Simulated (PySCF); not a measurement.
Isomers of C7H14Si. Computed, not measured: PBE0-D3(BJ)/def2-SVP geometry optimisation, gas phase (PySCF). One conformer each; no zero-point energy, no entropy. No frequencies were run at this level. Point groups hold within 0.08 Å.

Task: Rank from lowest to highest electronic energy at this level (kJ/mol).
A. `[CH2:1]=[CH:2][C:3](=[CH2:4])[CH2:5][CH2:6][SiH2:7][CH3:8]` with C1–C2–C3–C4 -176°, C2–C3–C5–C6 77°, C3–C5–C6–Si7 -178°, C5–C6–Si7–C8 62°
B. `[CH3:1][CH:2]([CH3:3])[C@@H:4]1[CH:5]=[CH:6][CH2:7][SiH2:8]1` with C1–C2–C4–C5 -175°
C. `[CH3:1][CH:2]([CH3:3])[SiH:4]1[CH2:5][CH:6]=[CH:7][CH2:8]1` with C1–C2–Si4–C5 -171°

Result: C (0.0), B (22.6), A (97.3).

| SMILES | E (Eh) | E rel (kJ/mol) | dipole (D) | point group | A, B, C (MHz) |
| --- | --- | --- | --- | --- | --- |
| CC(C)[SiH]1CC=CC1 | -563.93769 | 0.0 | 0.60 | Cs | 3127, 1123, 909.1 |
| CC(C)[C@@H]1C=CC[SiH2]1 | -563.92909 | 22.6 | 0.46 | C1 | 2728, 1273, 1085 |
| C=CC(=C)CC[SiH2]C | -563.90064 | 97.3 | 0.60 | C1 | 2754, 827.5, 693.3 |

Timing: 3 timed runs behind this (PBE0-D3(BJ)/def2-SVP geometry optimisation; inputs of 22 atoms) took 45 s to 3 min of wall time each, on one thread of various AMD EPYC, Arm Neoverse and Intel Xeon processors. The hosts were shared with other jobs, which can slow a run.
